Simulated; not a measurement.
Reactions of BBrClH3Si (`B[SiH](Cl)Br`).

Program: an electronic-structure code. Geometries: PBE0-D4/def2-TZVP. ΔE: electronic, gas phase. CCSD(T)/CBS is the MP2 limit (def2-TZVPP, def2-QZVPP) plus CCSD(T) − MP2 in def2-TZVPP, frozen cores. This one scheme is used for every species. def2 core potentials past Kr. For Br, Ge, Se, Sn outer-core shells are correlated without core-valence functions, which leaves a few kJ/mol of doubt a bond. Scalar relativity is left out up to krypton. Each species was taken in one conformer, which may not be the lowest. Close contacts that the SMILES don't draw, and that count in the energies: Br···B 2.50 Å in `B[SiH](Cl)Br`.

Task: Order these by ΔE at CCSD(T)/CBS, lowest first. (An estimate is asked.)
A. `B[SiH](Cl)Br` + `[NH2][GeH2][Cl]` → `[BH2][GeH2][Cl]` + `N[SiH](Cl)Br`
B. `B[SiH](Cl)Br` + `BN` → `B[SiH](Cl)BN` + HBr
C. `B[SiH](Cl)Br` + `F[SiH2][SeH]` → `B[Se][SiH2]F` + `Cl[SiH2]Br`
D. `B[SiH](Cl)Br` + `NBBF` → `B[SiH](Cl)BN` + `FBBr`
E. `B[SiH](Cl)Br` + `O[SiH2][SiH3]` → `Cl[SiH2]Br` + `B[SiH2][SiH2]O`
F. `B[SiH](Cl)Br` + `O[SiH2][CH2][SnH3]` → `B[SiH](Cl)[SnH3]` + `O[SiH2]CBr`
G. `B[SiH](Cl)Br` + `N=C=O` → `BN=C=O` + `Cl[SiH2]Br`
H. `B[SiH](Cl)Br` + `C=CSC` → `C[SiH](Cl)Br` + `BSC=C`

Result: H (-1.96 eV), G (-1.36 eV), C (-1.12 eV), A (-0.64 eV), D (-0.21 eV), E (-0.07 eV), B (+1.00 eV), F (+1.18 eV).

Largest T1 diagnostic: 0.018, for `N=C=O`.

Wall times of runs on species here (2 to 12 atoms): PBE0-D4/def2-TZVPP single point (22 runs), 0.5 to 6 s each; PBE0-D4/def2-TZVP vibrational analysis (20 runs), 3.5 s to 5.3 min each. They ran on 2 to 4 threads of various AMD EPYC, Arm Neoverse and Intel Xeon processors (where recorded). Some hosts were shared, and the program was a development build.
